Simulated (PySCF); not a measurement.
C3H8GeSi, SMILES C#C[CH2][GeH2][SiH3]. Heavy atoms are numbered as in [CH:1]#[C:2][CH2:3][GeH2:4][SiH3:5]. Hydrogens are named by the atom that carries them.

Coordinates come from a r2SCAN-D4/def2-SVP optimisation. This is a generated structure with no PubChem entry under its InChIKey; it may be hypothetical. The values are those of a single conformer.

Calculation: ωB97X/def2-TZVP run with PySCF.

ESP charges are fitted to the potential on shells at 1.4 to 2.0 van der Waals radii. Atomic charges (e), one atom of each kind:

```json
[
 {"atom": "C1 (CH)", "meta-Löwdin": "-0.24", "IAO": "-0.27", "ESP fit": "-0.58", "Mulliken": "-0.11", "Löwdin": "-0.12"},
 {"atom": "C2", "meta-Löwdin": "-0.03", "IAO": "-0.02", "ESP fit": "0.19", "Mulliken": "-0.17", "Löwdin": "-0.16"},
 {"atom": "C3 (CH2)", "meta-Löwdin": "-0.40", "IAO": "-0.51", "ESP fit": "-0.42", "Mulliken": "-0.41", "Löwdin": "-0.40"},
 {"atom": "Ge4 (GeH2)", "meta-Löwdin": "0.32", "IAO": "0.42", "ESP fit": "0.32", "Mulliken": "0.14", "Löwdin": "0.34"},
 {"atom": "Si5 (SiH3)", "meta-Löwdin": "0.26", "IAO": "0.35", "ESP fit": "0.06", "Mulliken": "0.05", "Löwdin": "0.10"},
 {"atom": "H on C1", "meta-Löwdin": "0.17", "IAO": "0.20", "ESP fit": "0.34", "Mulliken": "0.21", "Löwdin": "0.13"},
 {"atom": "H on C3", "meta-Löwdin": "0.14", "IAO": "0.17", "ESP fit": "0.17", "Mulliken": "0.17", "Löwdin": "0.16"},
 {"atom": "H on Ge4", "meta-Löwdin": "-0.06", "IAO": "-0.09", "ESP fit": "-0.07", "Mulliken": "0.02", "Löwdin": "-0.05"},
 {"atom": "H on Si5", "meta-Löwdin": "-0.08", "IAO": "-0.11", "ESP fit": "-0.04", "Mulliken": "-0.03", "Löwdin": "-0.04"}
]
```
